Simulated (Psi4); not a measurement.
cobalt atom (Co), quartet.

The Psi4 input:
```
memory 2 GB

molecule {
0 4
  Co    0.00000000    0.00000000    0.00000000
}

set basis cc-pvdz
set reference uks

energy('wb97x-v')
print_variables()
```

### Question
What does this run give for the <S^2>, number of basis functions, total energy, dipole moment?

### Answer

```
Item                              Result
-------------------------  -------------
<S^2>                              3.753
number of basis functions             43
total energy               -1382.5701 Eh
dipole moment                     0.00 D
```

These values belong to the state on which the SCF converged, which isn't shown to be the lowest.
